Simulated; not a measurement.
Reactions of CH$_{4}$GeS$_{2}$ (`C[S][Ge][SH]`).

Gas-phase electronic energies from the program, PBE0-D4/def2-TZVP geometries. CCSD(T)/CBS adds triple-zeta CCSD(T) − MP2 to the extrapolated MP2 energy (def2 sets, frozen cores). This one scheme is used for every species. Functionals use def2-TZVPP. For Br, Ge outer-core shells are correlated without core-valence functions, which leaves a few kJ/mol of doubt a bond. Scalar relativity is left out up to krypton. Each species was taken in one conformer, which may not be the lowest.

```csv
reaction,CCSD(T)/CBS(def2) (eV)
`C[S][Ge][SH]` + `C=O` → `[SH][GeH]` + `CSC=O`,0.89
`C[S][Ge][SH]` + HCl → `[SH][Ge][Cl]` + CH₃SH,?
`C[S][Ge][SH]` + `[CH3][GeH]([SH])[Cl]` → `C[S][GeH]([CH3])[Cl]` + `[SH][Ge][SH]`,0.08
`C[S][Ge][SH]` + `C[SiH2]N` → `CC[SiH2]N` + `[SH][Ge][SH]`,?
`C[S][Ge][SH]` + `OC(O)Br` → `[SH][Ge][Br]` + `CSC(O)O`,-0.41
`C[S][Ge][SH]` + `FC#[C][AlH2]` → `[F][Ge][SH]` + `CSC#[C][AlH2]`,-1.27
```

(1) Fill in the missing values. (Best estimate.)

Largest T1 diagnostic: 0.016, for `CSC=O`.

## Answers

(1) Computed: `C[S][Ge][SH]` + HCl → `[SH][Ge][Cl]` + CH₃SH: -0.16 eV; `C[S][Ge][SH]` + `C[SiH2]N` → `CC[SiH2]N` + `[SH][Ge][SH]`: +0.01 eV.

Wall-clock times of runs on species here: PBE0-D4/def2-TZVP vibrational analysis (14 runs), 1.5 s to 3.1 min each. They ran on 2 to 4 threads of various AMD EPYC, Arm Neoverse and Intel Xeon processors (where recorded), plus one NVIDIA H100 GPU for 2 of the runs. Some shared hosts and GPUs; development build.
